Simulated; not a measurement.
A search over several starts for the lowest SCF solution of the cluster Cr2C2⁺ at the given spin, in a small basis.

```yaml
crystal:
  periodic: [false, false, false]
  atoms:
    - {symbol: Cr, position_ang: [0.697483, -1.028531, -0.061608]}
    - {symbol: Cr, position_ang: [0.022617, -0.166931, 1.232792]}
    - {symbol: C, position_ang: [-0.637624, 0.095311, -0.927759]}
    - {symbol: C, position_ang: [-0.082477, 1.100151, -0.243425]}
basis:
  gaussian: {orbitals: def2-SVP}
total_charge: 1
magnetization: {spin_polarized: true, initial_magnetization: 1}
hamiltonian: {xc: pbe0, dispersion: d4}
output: {orbitals: {seedname: orbitals}}
```

```sh
$ dft run in.yaml --threads 4 --pin off --events-out ev --progress --plain --max-ram 3916MiB
```

It prints (some lines left out):

```
Functional definition: PBE0
1003 factors; integrals over basis functions are off by at most 1.2e-3 eV
mean field evaluation 1: about -58852.7358 eV, gradient 7.3e1 eV
mean field evaluation 2: about -58514.7061 eV, gradient 2.1e2 eV
mean field evaluation 4: about -58876.2839 eV, gradient 1.4e1 eV
mean field evaluation 8: about -58877.5984 eV, gradient 4.0e0 eV
mean field evaluation 16: about -58878.2493 eV, gradient 4.6e-1 eV
mean field evaluation 32: about -58878.2596 eV, gradient 2.6e-3 eV
mean field evaluation 64: about -58879.5547 eV, gradient 2.0e-5 eV
mean field evaluation 96: about -58724.2504 eV, gradient 2.3e2 eV
mean field evaluation 128: about -58715.2383 eV, gradient 2.2e2 eV
mean field evaluation 160: about -58752.1669 eV, gradient 2.1e2 eV
mean field evaluation 192: about -58739.1908 eV, gradient 2.0e2 eV
mean field evaluation 224: about -58774.2245 eV, gradient 1.9e2 eV
mean field evaluation 256: about -58742.1544 eV, gradient 2.0e2 eV
mean field evaluation 288: about -58742.8240 eV, gradient 2.0e2 eV
mean field evaluation 320: about -58656.3668 eV, gradient 1.8e2 eV
mean field evaluation 352: about -58833.6668 eV, gradient 1.1e2 eV
mean field evaluation 384: about -58879.5437 eV, gradient 3.2e-1 eV
mean field evaluation 416: about -58879.2739 eV, gradient 2.1e0 eV
mean field evaluation 448: about -58877.2007 eV, gradient 2.6e0 eV
mean field evaluation 480: about -58879.3813 eV, gradient 3.3e0 eV
mean field evaluation 512: about -58879.2119 eV, gradient 1.6e0 eV
mean field evaluation 544: about -58879.5277 eV, gradient 1.1e0 eV
mean field -58879.55469341 eV, -2163.7837249872 hartree, gradient 1.9e-5 eV, S^2 3.205289; 17 other end points of the search recorded, 0 dependent functions left out
reference -58879.55473481 eV, -2163.7837265088 hartree; 30, 29 occupied and 60, 61 virtual orbitals, 1003 factors
Total energy: -58879.66968222 eV, -2163.7879507479 hartree
```

It took 16 s on 4 threads of AMD EPYC 9R45 on a shared host.

Other converged states that the search met: 1.30 eV higher (⟨S²⟩ = 2.11).

The charge 1 doublet is spin-contaminated (final ⟨S²⟩ up to 3.21, 0.75 for a pure state). The structure comes from a short search, and lower isomers may exist.
